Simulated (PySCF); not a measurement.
Compound: C₈H₁₂F₂.
SMILES with atom numbers: `[CH2:1]=[C:2]([CH3:3])[C@@H:4]([CH3:5])[C@H:6]1[C@H:7]([F:8])[C@@H:9]1[F:10]`

Definitions: NICS(0) = −σiso at the ring centroid; NICS(1) = −σiso and NICS(1)zz = −σzz at ±1 Å along the ring normal z. Level: GIAO PBE0/pcSseg-1 (PySCF, non-relativistic, gas phase) on the GFN2-xTB geometry, one conformer.

Ring bond lengths (Å), with Mayer bond orders in brackets: C6–C7 1.501 (0.91), C7–C9 1.502 (0.93), C9–C6 1.501 (0.92).

**Question.** What do the NICS probes read (ppm)?

**Answer.** 
```
    ring                                            type  NICS(0)  NICS(1), two faces  NICS(1)zz, two faces  rms pucker (Å)  centre to ring atoms, mean (Å)
C6–C7–C9  3-membered carbocycle; formal bonds all single    -32.8        -10.6 / -4.4          -22.2 / -8.6            0.00                            0.87
```

**Question.** What do they say, and how far can they be read as aromaticity?

**Answer.** 
- C6–C7–C9: mean NICS(1)zz -15.4 ppm, shielded. C6, C7, C9 have four or more neighbours, and the NICS criterion for π rings isn't applied. The two faces differ by 13.6 ppm, so no symmetry operation interchanges them. NICS(0) lies 25 ppm below the mean NICS(1).

**Question.** What field does 11.7 T along the ring normal induce along that normal at the second NICS(1) probe listed for ring C6–C7–C9, 1 Å off the ring?

**Answer.** NICSzz × B0 = -8.6 ppm × 11.7 T = -101 μT, against the applied field.

**Question.** List the ring angles and the Hirshfeld charges of the ring atoms.

**Answer.** 
- C6–C7–C9: C6 60.0° (-0.057 e), C7 60.0° (+0.037 e), C9 60.0° (+0.038 e); sum 180.0° against 180° for a flat convex ring.

**Question.** How shielded are the nuclei of the rings and their hydrogens (means over atoms taken as equivalent)?

**Answer.** 
```csv
atoms,environment,σ isotropic (ppm),"principal values of the symmetric part, first atom (ppm)"
C6,three-membered-ring carbon,155.5,"130.8, 137.7, 198.1"
C7,sp3 C–F carbon,110.6,"58.1, 87.8, 185.9"
C9,sp3 C–F carbon,107.1,"55.3, 86.0, 180.1"
H on C6,methine hydrogen,30.30,"25.6, 30.6, 34.7"
H on C7,methine hydrogen,27.66,"23.4, 27.9, 31.7"
H on C9,methine hydrogen,27.62,"22.5, 28.5, 31.8"
```

Conformer computed: `[CH2:1]=[C:2]([CH3:3])[C@@H:4]([CH3:5])[C@H:6]1[C@H:7]([F:8])[C@@H:9]1[F:10]`: C1–C2–C4–C5 105°, C2–C4–C6–C7 68°.

The PBE0/pcSseg-1 NMR shielding run behind this (22 atoms in its input) took 1.7 min of wall time on one thread of Arm Neoverse N1, with a peak memory of 1 GiB. The host was shared, so the time is rough.
